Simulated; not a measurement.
The numbers below are computed, except where a source is named.
Question: These are the eigenvalues of the occupied orbitals of an atom or ion with whole-number occupations (Ry). Code: a radial shooting solver on a logarithmic mesh with Libxc functionals. Model: Dirac Kohn-Sham, PBE, spin-unpolarised, spherical densities, finite nucleus; Fermi nuclear charge, rms radius of each element as measured or else 0.836 A^(1/3) + 0.57 fm.

| orbital | eigenvalue |
|---|---|
| 1s1/2 | -7431.967 |
| 2s1/2 | -1359.316 |
| 2p1/2 | -1309.234 |
| 2p3/2 | -1095.444 |
| 3s1/2 | -336.1419 |
| 3p1/2 | -313.2176 |
| 3p3/2 | -264.7086 |
| 3d3/2 | -227.3353 |
| 3d5/2 | -217.2252 |
| 4s1/2 | -82.20512 |
| 4p1/2 | -72.02407 |
| 4p3/2 | -59.75301 |
| 4d3/2 | -43.24015 |
| 4d5/2 | -40.95654 |
| 4f5/2 | -19.37199 |
| 4f7/2 | -18.81194 |
| 5s1/2 | -17.39831 |
| 5p1/2 | -13.65537 |
| 5p3/2 | -11.02614 |
| 5d3/2 | -5.61076 |
| 5d5/2 | -5.24477 |
| 6s1/2 | -3.20546 |
| 6p1/2 | -2.24120 |
| 6p3/2 | -1.87009 |

Which element is it, and in what charge state? The configuration may be excited. Open shells, if any, are shared by 2j + 1.

Answer: Z = 87, francium, charge +2: Fr2+ in [Hg] 6p5. The list shows which subshells hold electrons but not how many an open one holds; the 1s level, -3716 hartree, gives Z - s = 86.2 by -(Z - s)^2/2, which with screening and relativity narrows Z to a few neighbours, and the depths of the outer levels then fix element, charge and occupations together.

Time and hardware: the run behind this needed 0.19 s of wall time on one thread (processor not recorded).
